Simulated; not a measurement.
Q: Valence configurations of At II. Method: scalar-relativistic Kohn-Sham, PBEsol, spin-unpolarised, spherical densities, finite nucleus; Fermi nuclear charge, rms radius 5.5391 fm; computed with a radial shooting solver on a logarithmic mesh with Libxc functionals. Order these by energy: [Xe] 4f12.5 5d10 6s2 6p5.5; [Xe] 4f14 5d9 6s1 6p6; [Xe] 4f14 5d10 6s1 6p5; [Xe] 4f14 5d9 6s2 6p5; [Xe] 4f13 5d10 6s2 6p5; [Hg] 6p4; [Xe] 4f14 5d10 6p6; [Xe] 4f13 5d9 6s2 6p6; [Xe] 4f14 5d9.5 6s2 6p4.5; [Xe] 4f13 5d10 6s1 6p6.

A: From the lowest, in eV above it: [Hg] 6p4 0.000; [Xe] 4f14 5d10 6s1 6p5 13.547; [Xe] 4f14 5d9.5 6s2 6p4.5 17.473; [Xe] 4f14 5d10 6p6 27.374; [Xe] 4f14 5d9 6s2 6p5 35.843; [Xe] 4f14 5d9 6s1 6p6 50.254; [Xe] 4f13 5d10 6s2 6p5 199.25; [Xe] 4f13 5d10 6s1 6p6 213.85; [Xe] 4f13 5d9 6s2 6p6 240.76; [Xe] 4f12.5 5d10 6s2 6p5.5 306.63. NIST lists [Hg] 6p4 as the ground configuration; this level of theory agrees among the configurations tried. The energies are those of spherical spin-averaged densities, not of single terms.

Timing: 10 timed runs behind this took 0.19 to 0.2 s of wall time each (median 0.2 s), on one thread (processor not recorded).
